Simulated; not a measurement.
Hg2+, 78 electrons, occupied as [Xe] 4f14 5d10 (the NIST ground configuration).

Calculated with a radial shooting solver on a logarithmic mesh with Libxc functionals: Dirac Kohn-Sham, XLYP, spin-unpolarised, spherical densities, finite nucleus; Fermi nuclear charge, rms radius 5.4648 fm.

Energy parts (eV):
part                       energy
total                  -534931.56
kinetic                 616701.86
electron-nucleus      -1347637.48
Hartree                 206215.20
exchange-correlation    -10211.13

Orbitals (lengths in bohr, moments of r in powers of bohr; r(90%) holds 90 % of the orbital's charge):
orbital  occ.  eigenvalue (eV)   <1/r>  r(90%)  small-component weight
1s1/2       2        -83028.28   97.51  0.0304                9.25e-02
2s1/2       2        -14720.07   24.02   0.109                2.13e-02
2p1/2       2        -14128.99   23.99  0.0950                2.14e-02
2p3/2       4        -12180.65   19.41   0.107                1.89e-02
3s1/2       2        -3507.178   8.814   0.265                7.11e-03
3p1/2       2        -3239.795   8.730   0.257                7.06e-03
3p3/2       4        -2808.268   7.537   0.279                6.36e-03
3d3/2       4        -2363.689   7.436   0.252                6.24e-03
3d5/2       6        -2271.215   7.166   0.258                6.05e-03
4s1/2       2        -785.7441   3.734   0.573                2.42e-03
4p1/2       2        -670.9122   3.626   0.583                2.33e-03
4p3/2       4        -566.6867   3.212   0.631                2.06e-03
4d3/2       4        -378.5642   3.011   0.660                1.86e-03
4d5/2       6        -359.1338   2.916   0.676                1.79e-03
5s1/2       2        -137.0054   1.524    1.29                6.23e-04
4f5/2       6        -117.0508   2.553   0.767                1.42e-03
4f7/2       8        -112.8573   2.516   0.778                1.39e-03
5p1/2       2         -99.0827   1.398    1.41                5.37e-04
5p3/2       4         -80.7744   1.245    1.55                4.52e-04
5d3/2       4         -29.8544  0.9294    2.17                2.61e-04
5d5/2       6         -27.9355  0.8921    2.26                2.42e-04
6s1/2       0         -23.5550  0.5313    3.48                9.03e-05
6p1/2       0         -16.4375  0.4364    4.19                6.05e-05
6p3/2       0         -14.8065  0.3963    4.54                5.12e-05

The highest occupied level is 5d5/2 at -27.936 eV. Summed over all electrons, <r^2> = 42.29 bohr^2, which gives a Langevin (diamagnetic) susceptibility term of -33.5 x 10^-6 cm^3/mol. The density falls to 0.001 e/bohr^3 at r = 3.48 bohr. For comparison, the ionisation energy in NIST's Atomic Spectra Database is 34.49 eV (measured). In exact Kohn-Sham theory the highest level is minus the ionisation energy, but local and semilocal functionals leave it too shallow, through self-interaction and a potential that decays too fast; potentials with the right tail come closer. The electron density at the nucleus is 2.325e+06 e/bohr^3.

Run on one thread of a shared host, so times are rough (Intel(R) Xeon(R) Platinum 8259CL CPU @ 2.50GHz): 0.27 s of CPU time, 0.27 s wall, 15 iterations on 2299 mesh points.
